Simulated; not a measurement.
Reactions of `C=C(C)C(N)=O`.

Gas-phase electronic energies from the program, PBE0-D4/def2-TZVP geometries. CCSD(T)/CBS is the MP2 limit (def2-TZVPP, def2-QZVPP) plus CCSD(T) − MP2 in def2-TZVPP, frozen cores. This one scheme is used for every species. One conformer a species, not always the lowest.

| reaction | HF/CBS(def2) (kcal/mol) |
| --- | --- |
| `C=C(C)C(N)=O` → `C#CCNCO` | 53.8 |
| `C=C(C)C(N)=O` → `C/C=N/C(C)=O` | 5.2 |
| `C=C(C)C(N)=O` + `BN[SiH2]C` → `BN(C)[SiH2]C` + `C=CC(N)=O` | 10.7 |
| `C=C(C)C(N)=O` + CH₃OH → methyl methacrylate + NH₃ | -3.1 |
| `C=C(C)C(N)=O` + H₂ → `C=CC(N)=O` + CH₄ | -19.3 |
| `C=C(C)C(N)=O` → `CCOCC#N` | 20.3 |
| `C=C(C)C(N)=O` + H₂O → methacrylic acid + NH₃ | -1.3 |
| `C=C(C)C(N)=O` → `CC1C=NCO1` | 19.4 |
| `C=C(C)C(N)=O` + `OC(=S)S` → `CSC(O)=S` + `C=CC(N)=O` | 5.3 |
| `C=C(C)C(N)=O` → `COCCC#N` | 19.2 |

Give the CCSD(T)/CBS values in the same order. (Best estimate.)

The calculation gave: 52.4, 8.6, 10.7, -4.2, -13.4, 22.9, 0.3, 18.6, 4.4, 22.5 kcal/mol.

Largest T1 diagnostic: 0.017, for `OC(=S)S`.

Wall-clock times of runs on species here: PBE0-D4/def2-TZVP vibrational analysis (13 runs), 0.15 s to 3.8 min each. They ran on 2 to 4 threads of various AMD EPYC, Arm Neoverse and Intel Xeon processors (where recorded). Some shared hosts; development build.
